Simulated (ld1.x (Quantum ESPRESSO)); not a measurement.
**LDA (PZ) ultrasoft dataset for K (Z = 19), scalar-relativistic all-electron reference.**

```
Element                 : potassium
Generator               : ld1.x (Quantum ESPRESSO) 7.5
Type                    : ultrasoft
Functional              : LDA (PZ)
Relativity              : scalar-relativistic
Frozen core             : [Ar]
Valence charge          : 1
Reference configuration : 4s1 4p0
Partial waves           : 4s (bound): rcut 2.80, rcutus 3.85 bohr; 4s channel at 0.45 Ry: rcut 2.80, rcutus 3.85 bohr; 4p (bound, empty): rcut 3.70, rcutus 4.25 bohr; 4p channel at 1.5 Ry: rcut 3.70, rcutus 4.25 bohr; 4f channel at 0.05 Ry: rcut 3.70, rcutus 4.20 bohr; 4f channel at 2.5 Ry: rcut 3.70, rcutus 4.20 bohr; 3d channel at 0.2 Ry: rc 4.15 bohr
Local potential         : the d channel
Core correction         : Bessel-smoothed model core, default radius (core density twice the valence density)
Augmentation charge     : PSQ, inside the norm-conserving radii
```

**Question.** Is a potential produced?

**Answer.** No. ld1.x (Quantum ESPRESSO) 7.5 stopped with "chargeps: negative rho": the pseudo-density turned negative during the self-consistent test, most likely because a state had been found with a wrong node count and its wave set to zero before. Before that it printed "Warning: n=1, l=0 expected 0 nodes, found 1".

Time and hardware: the calculation behind this lasted 0.44 s of wall time on one thread (processor not recorded).
